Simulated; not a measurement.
ClRb, charge -1, sextet, at a GFN2-xTB geometry of the parent state (such geometries of metal compounds can be far from the true shape) (a state made from the parent by changing its charge; the spin is typed, not shown lowest) (core potentials on Rb) (a gas-phase anion, which may not be bound at this level).

Input for the program:
Input:
```yaml
crystal:
  periodic: [false, false, false]
  atoms:
    - {symbol: Rb, position_ang: [-0.00000000, -0.00000000, -1.23734053]}
    - {symbol: Cl, position_ang: [0.00000000, 0.00000000, 2.69303528]}
basis:
  gaussian:
    orbitals: def2-SVP
hamiltonian:
  xc: hf
total_charge: -1
magnetization: {spin_polarized: true, initial_magnetization: 5}
```

Question: Give the number of basis functions at the level HF/def2-SVP run with an electronic-structure code.

Answer: 42

Question: Estimate the <S^2> that HF/def2-SVP returns for this input.

Answer: 8.756

Question: Predict the total energy from HF/def2-SVP.

Answer: -13137.4537 eV

A gas-phase anion may not be bound at this level; its values then depend on the basis.
